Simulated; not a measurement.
Born–Oppenheimer molecular dynamics of ClFGeH₂ (5 atoms, charge 0, multiplicity 1). It starts at the highest image of a converged band. Of that band: Neighbouring images differ by up to 1.7 eV, so the band resolves the path poorly. A vibrational analysis at the climbing image gives one clearly imaginary mode, 1354i cm⁻¹: a first-order saddle point.

The calculation used an electronic-structure code, RKS B3LYP-D4/def2-TZVP.

- ensemble: NVE (velocity Verlet)
- time step: 0.5 fs
- steps asked: 200
- starting velocities drawn for: 100 K
- seed: 11854

First frame:

```xyz
5
Properties=species:S:1:pos:R:3
Ge -0.268 0.057 0.344
H 0.983 -0.053 1.398
F 1.771 -0.039 0.366
H -0.556 1.194 -0.672
Cl -0.930 -1.706 -0.729
```

Task: How far do the bonds stretch over the last three quarters of this one trajectory? (Pairs bonded in most of those frames.)

Result: 
```
   bond  mean (Å)  spread (Å)  shortest  longest
 Ge1–H4     1.614       0.014      1.59     1.64
Ge1–Cl5     2.236       0.058      2.12     2.30
  H2–F3     0.940       0.045      0.87     1.01
```

Mean temperature of the second half: 2124 K. The conserved energy stayed within 0.57 meV per atom of its start (net change 0.14 meV per atom), so the integration is sound. The kinetic energy rose, since the run started high on the potential surface and went downhill. It ends in pieces (ClGeH + FH), so much of that is their flight and rotation, not heat. A run of 0.1 ps of so small a system gives no equilibrium averages. The orbitals stay closed-shell, which can raise the energy where a bond breaks towards radicals; this wasn't checked here.

Time of the run: 3.4 min on 4 threads of Arm Neoverse V2, on a shared host, peak memory 0.25 GiB.
